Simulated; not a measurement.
Species: Ds CVII. Configuration: [He] 2s2.

Method: non-relativistic Kohn-Sham, TPSS, spin-polarised, spherical densities, point nucleus; meta-GGA in the generalised Kohn-Sham scheme; relativity is left out, which matters for an element this heavy; computed with a radial shooting solver on a logarithmic mesh with Libxc functionals.

Energy parts (eV):
part                      energy
total                 -406909.23
kinetic                406906.09
electron-nucleus      -818456.61
Hartree                  7094.91
exchange-correlation    -2453.63

Orbitals (lengths in bohr, moments of r in powers of bohr; <r^-3> diverges for s and p1/2):
| orbital | occ. | eigenvalue (eV) | <r^4> | <r^-3> | <r> | <r^2> |
|---|---|---|---|---|---|---|
| 1s | 2 | -160910.7 | 1.569e-07 | - | 0.01369 | 0.0002501 |
| 2s | 2 | -39375.07 | 0.00002083 | - | 0.05529 | 0.003568 |

The highest occupied level is 2s at -39375 eV. Summed over all electrons, <r^2> = 0.007635 bohr^2, which gives a Langevin (diamagnetic) susceptibility term of -0.00605 x 10^-6 cm^3/mol. For comparison, the ionisation energy in NIST's Atomic Spectra Database is 51600 eV (theoretical). In exact Kohn-Sham theory the highest level is minus the ionisation energy, but local and semilocal functionals leave it too shallow, through self-interaction and a potential that decays too fast; potentials with the right tail come closer.

Empty levels of this run are not shown, since the potential may be unsettled where no density lies.

Cost: the calculation behind this took 0.04 s of wall time on one thread (processor not recorded).
